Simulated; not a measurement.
Reactions of C₃H₉GaGe, SMILES `[GaH2][CH]1C[CH2][GeH2]1`.

Calculated with an electronic-structure code (gas phase, PBE0-D4/def2-TZVP geometries, no zero-point term in ΔE). CBS: MP2 limit from def2 TZ/QZ plus the TZ coupled-cluster correction, frozen cores. This one scheme is used for every species. DFT in def2-TZVPP. For Ga, Ge outer-core shells are correlated without core-valence functions, which leaves a few kJ/mol of doubt a bond. Scalar relativity is left out up to krypton. One conformer a species, not always the lowest.

```csv
reaction,CCSD(T)/CBS(def2) (kcal/mol)
`[GaH2][CH]1C[CH2][GeH2]1` + `BN` → `B[NH][GaH2]` + `C1[CH2][GeH2][CH2]1`,-9.1
`[GaH2][CH]1C[CH2][GeH2]1` + HCl → `[Cl][GaH2]` + `C1[CH2][GeH2][CH2]1`,-29.4
`[GaH2][CH]1C[CH2][GeH2]1` + `N=CO` → `O/C=[N]/[GaH2]` + `C1[CH2][GeH2][CH2]1`,-7.7
`[GaH2][CH]1C[CH2][GeH2]1` + `C=N` → `C=[N][GaH2]` + `C1[CH2][GeH2][CH2]1`,-5.6
`[GaH2][CH]1C[CH2][GeH2]1` + `[CH3][AlH][CH3]` → `[CH3][AlH][CH2][GaH2]` + `C1[CH2][GeH2][CH2]1`,?
```

(1) Fill in the missing values. (Best estimate.)

Largest T1 diagnostic: 0.017, for `C=[N][GaH2]`.

Answers

(1) Computed: `[GaH2][CH]1C[CH2][GeH2]1` + `[CH3][AlH][CH3]` → `[CH3][AlH][CH2][GaH2]` + `C1[CH2][GeH2][CH2]1`: -2.9 kcal/mol.

Wall times of runs on species here: PBE0-D4/def2-TZVP vibrational analysis (11 runs), 1.5 to 90 s each. They ran on 2 to 4 threads of various AMD EPYC, Arm Neoverse and Intel Xeon processors (where recorded), plus one NVIDIA H100 GPU for 2 of the runs. Some shared hosts and GPUs; development build.
